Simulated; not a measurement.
Program: an electronic-structure code. Geometries: PBE0-D4/def2-TZVP. ΔE: electronic, gas phase. CCSD(T)/CBS is the MP2 limit (def2-TZVPP, def2-QZVPP) plus CCSD(T) − MP2 in def2-TZVPP, frozen cores. This one scheme is used for every species. DFT in def2-TZVPP. One conformer a species, not always the lowest.

Consider the formal exchange of groups at a B–C bond: `CC(C)=CBF` + `NC[SiH3]` → `NC[SiH2]BF` + `C=C(C)C`.

`CC(C)=CBF`:

```xyz
14

C     0.289   -0.339   -1.764
C     0.028   -0.024   -0.327
C    -0.812    1.191   -0.106
C     0.523   -0.793    0.662
B     0.325   -0.578    2.163
F     0.891   -1.438    3.010
H    -0.655   -0.510   -2.294
H     0.769    0.510   -2.261
H     0.920   -1.219   -1.882
H    -0.322    2.068   -0.544
H    -1.769    1.085   -0.626
H    -1.004    1.389    0.945
H     1.123   -1.650    0.355
H    -0.306    0.309    2.667
```

`NC[SiH3]`:

Z-matrix (Å, degrees):
```
C
Si 1 1.883
N 1 1.458 2 110.1
H 1 1.102 2 109.4 3 -127.3
H 1 1.095 2 107.0 3 118.1
H 2 1.489 1 110.0 3 174.3
H 2 1.490 1 109.4 3 55.2
H 2 1.485 1 111.0 3 -64.6
H 3 1.012 1 111.3 2 178.1
H 3 1.012 1 110.9 2 -62.8
```

`NC[SiH2]BF`:

```xyz
12

N    -1.167    0.815    1.639
C    -0.481   -0.230    0.889
Si    0.461    0.494   -0.577
B     1.345   -0.917   -1.747
F     1.208   -2.205   -1.469
H    -1.833    1.304    1.053
H    -1.686    0.427    2.417
H     0.260   -0.704    1.541
H    -1.130   -1.043    0.525
H    -0.490    1.263   -1.439
H     1.500    1.459   -0.118
H     2.013   -0.661   -2.716
```

`C=C(C)C`:

Cartesian coordinates in Å:
```
C 0.465 -0.797 -1.239
C 0.065 -0.111 -0.173
C -1.017 0.919 -0.248
C 0.667 -0.320 1.180
H 1.250 -1.541 -1.170
H 0.019 -0.637 -2.214
H -1.844 0.665 0.423
H -1.413 1.018 -1.260
H -0.644 1.897 0.074
H -0.096 -0.630 1.902
H 1.452 -1.077 1.163
H 1.096 0.613 1.563
```

```csv
level,ΔE (kcal/mol)
ωB97M-V,15.6
PBE0,14.5
```

(1) What does CCSD(T)/CBS give? (An estimate is asked.)

Largest T1 diagnostic among the species: 0.012.

Results:

(1) The program gave: +14.6 kcal/mol. The listed levels differ from it by 1.0, -0.1 kcal/mol.

CCSD(T)/CBS has its own doubt, a few kJ/mol and more with outer-core shells, so smaller differences from it don't rank the levels.

Wall times of runs on species here (10 to 14 atoms): PBE0-D4/def2-TZVPP single point (4 runs), 1.8 to 3.7 s each on 2 to 4 threads; B97M-V/def2-TZVPP single point (2 runs), 6 to 7.5 s each on 2 to 4 threads; CCSD(T)/def2-QZVPP single point, 16 s on one NVIDIA H100 GPU, with 2 threads; MP2/def2-QZVPP single point (3 runs), 14 to 40 s each on 2 to 4 threads; PBE0-D4/def2-TZVP vibrational analysis (2 runs), 81 to 95 s each on 2 to 4 threads; CCSD(T)/def2-TZVPP single point (4 runs), 38 s to 18 min each on 2 to 4 threads. They ran on various AMD EPYC and Arm Neoverse processors (where recorded). Some hosts and some GPUs were shared with other jobs. The program was a development build.
